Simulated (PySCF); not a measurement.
**Ionisation energy of Th⁸⁶⁺ by level of theory**

Th⁸⁶⁺ [He] 2s2 (1S) → Th⁸⁷⁺ [He] 2s1 (2S), as a difference of total energies. Computed with PySCF 2.14 in an uncontracted even-tempered set (18 s from 77 bohr⁻², ratio 2.2; 8 p from 120 bohr⁻², ratio 2.4; 5 d from 350 bohr⁻², ratio 2.4; 5 f from 520 bohr⁻², ratio 2.4; 4 g from 780 bohr⁻², ratio 2.4), with the spin-free X2C one-electron Hamiltonian (Gaussian nucleus). Correlated levels: nothing frozen; virtual orbitals above 40 to 60 times the deepest correlated orbital energy dropped. The calculations carry no spin-orbit coupling.

```csv
method,ionisation energy (eV)
UHF,30733.1
LDA,30717.3
PBE,30746.3
PBE0,30743.3
r2SCAN,30730.2
PW91,30748.0
PBEsol,30732.5
MP2 (all electrons),30737.0
SCS-MP2 (all electrons),30737.7
```

Problem. How much does correlation contribute at MP2 (all electrons)?

Solution. 30737.0 − (30733.1) = 3.9 eV, measured against UHF.

For this ion Breit and QED terms and the two-electron picture change, all absent here, outweigh the differences among the correlated methods.

For comparison: 30680 ± 240 eV (theoretical estimate listed by NIST; NIST Atomic Spectra Database, ionization energies).
